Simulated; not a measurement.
Gas-phase electronic energies from the program, PBE0-D4/def2-TZVP geometries. CBS: MP2 limit from def2 TZ/QZ plus the TZ coupled-cluster correction, frozen cores. Functionals use def2-TZVPP. def2 core potentials past Kr. For Cd outer-core shells are correlated without core-valence functions, which leaves a few kJ/mol of doubt a bond. Each species was taken in one conformer, which may not be the lowest.

Reaction (ligand exchange at the Si–O bond): `[SiH3][O][Cd][Cl]` + `NC(O)=S` → `OC(=S)N[SiH3]` + `[OH][Cd][Cl]`

| level | ΔE (eV) |
| --- | --- |
| PBE0-D4 | 0.50 |
| CCSD/def2-TZVPP | 0.59 |

Task: What does CCSD(T)/CBS give? (Best estimate.)

Result: the program gave: +0.51 eV. The listed levels differ from it by -0.01, 0.08 eV.

Largest T1 diagnostic among the species: 0.016.

From PBE to PBE0 (25 % exact exchange), in def2-TZVPP and without D4, ΔE moves by +0.07 eV. In def2-TZVPP, CCSD(T) changes the Hartree–Fock value by −0.27 eV (the triples alone add −0.04 eV) and MP2 changes it by −0.29 eV. The D4 term adds −0.06 eV with B3LYP and −0.03 eV with PBE0; it sums over pairs of atoms, weighted by their polarisabilities, and B3LYP, whose exchange is more repulsive, gets the larger term.

B3LYP here is the variant with VWN-RPA as its local correlation; programs differ in this.

CCSD(T)/CBS has its own doubt, a few kJ/mol and more with outer-core shells, so smaller differences from it don't rank the levels.

Wall times of runs on species here (4 to 10 atoms): PBE0-D4/def2-TZVPP single point (4 runs), 1.9 to 2.9 s each; PBE0-D4/def2-TZVP relaxation (4 runs), 14 to 68 s each; PBE0-D4/def2-TZVP vibrational analysis (3 runs), 23 to 79 s each; CCSD(T)/def2-TZVPP single point (4 runs), 17 s to 2.5 min each. They ran on 2 to 4 threads of Arm Neoverse V1 (where recorded). Some hosts were shared with other jobs. The program was a development build.
